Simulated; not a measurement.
The gradient vanishes at this geometry of H2O3Si2.

```xyz
7

Si     1.6509    -0.3284     0.4519
O      0.1517    -0.8316     1.0562
Si    -0.3958    -0.0736    -0.3707
O     -1.3060     1.2672    -0.1101
O      3.0814    -0.4541     0.9842
H     -1.0767    -0.9589    -1.3622
H     -2.1054     1.3794    -0.6493
```
Charge 0, spin multiplicity 1.

Problem. A frequency calculation with PBE/def2-TZVP, restricted follows. What does it show?

Solution. Minimum. Vibrational wavenumbers (cm⁻¹): 124, 183, 233, 252, 292, 440 (the lowest ones). Another start of this set ends 13.7 kcal/mol lower at this level (bonds 2 H–Si, 6 O–Si, with three O atoms bridging the two Si; D3h).
